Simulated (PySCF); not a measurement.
Open-shell species derived from `CC1C=CCC(F)=C1`. All by UKS B3LYP (pcH-1 on C F H) in PySCF, non-relativistic with spin–orbit coupling as a perturbation, on GFN2-xTB geometries; isolated species, one conformer each; SCF stability not tested. Couplings are magnitudes for isotopes of over 50 % abundance, averaged over nuclei equivalent by connectivity (but not across a short bond from an atom whose three angles sum to over 350°); populations are Mulliken's. A GFN2-xTB geometry isn't a minimum of the functional, and hyperfine couplings can be far from their values at a DFT geometry.

| species | change | ⟨S²⟩ | g1 | g2 | g3 | largest spin population on | largest couplings |
| --- | --- | --- | --- | --- | --- | --- | --- |
| C[C@H]1[C]=C(F)CC=C1 | H removed from sp2 C | 0.758 | 2.0015 | 2.0021 | 2.0025 | carbon bonded to 2 C (1.00) | 1 × 19F 122 MHz, 1 × 1H 30 MHz, 1 × 1H 20 MHz, 1 × 1H 7 MHz, and 2 smaller |
| C[C@H]1C=C[CH]C(F)=C1 | H removed from sp3 C | 0.784 | 2.0021 | 2.0026 | 2.0027 | carbon bonded to 2 C and H (0.55) | 1 × 1H 140 MHz, 1 × 1H 36 MHz, 1 × 1H 27 MHz, 1 × 1H 27 MHz, and 3 smaller |
| C[C@H]1C=[C]CC(F)=C1 | H removed from sp2 C | 0.759 | 2.0016 | 2.0021 | 2.0031 | carbon bonded to 2 C (0.99) | 1 × 1H 84 MHz, 1 × 19F 55 MHz, 1 × 1H 24 MHz, 1 × 1H 16 MHz, and 3 smaller |

(1) Predict the same entries for `C[C]1C=C(CC=C1)F` [radical] (H removed from sp3 C).

(2) How many first-order lines does each doublet give under fast tumbling, over what width, and where is its centre at 9.5 GHz?

Results:

(1) ⟨S²⟩: 0.783; g1: 2.0021; g2: 2.0033; g3: 2.0036; largest spin population on: carbon bonded to 3 C (0.55); largest couplings: 2 × 1H 144 MHz, 1 × 19F 50 MHz, 3 × 1H 42 MHz, 1 × 1H 28 MHz, and 2 smaller. Largest spin populations (Mulliken): C2 (+0.55), C4 (+0.42), C6 (+0.36) and C3 (-0.21). Three atoms exceed +0.15. The angles at C2 add up to 360.0°, so it is planar. (Numbering: [CH3:1][C:2]1[CH:3]=[CH:4][CH2:5][C:6]([F:7])=[CH:8]1 (hydrogens: H9, H10, H11 on C1; H12 on C3; H13 on C4; H14, H15 on C5; H16 on C8).)

(2) 
```json
{"species": "C[C]1C=CCC(F)=C1", "lines": "192", "width (mT)": "18.2", "centre (mT)": "338.86"}
{"species": "C[C@H]1[C]=C(F)CC=C1", "lines": "64", "width (mT)": "6.7", "centre (mT)": "339.03"}
{"species": "C[C@H]1C=C[CH]C(F)=C1", "lines": "256", "width (mT)": "9.7", "centre (mT)": "338.96"}
{"species": "C[C@H]1C=[C]CC(F)=C1", "lines": "256", "width (mT)": "6.9", "centre (mT)": "338.99"}
```

Splittings under 0.05 mT aren't counted.

Means can hide wide spreads in the frozen geometry: C[C]1C=CCC(F)=C1, 3 × 1H from 20 to 84 MHz (mean 42). The drawing needn't show where the spin sits: the atom drawn as the radical centre holds a spin population of 0.55 in C[C]1C=CCC(F)=C1 and 0.55 in C[C@H]1C=C[CH]C(F)=C1.

Run times: 4 timed runs behind this (inputs of 16 atoms) took 58 to 82 s of wall time each, on one thread of Arm Neoverse V1 or Arm Neoverse V2. The hosts were shared with other jobs.
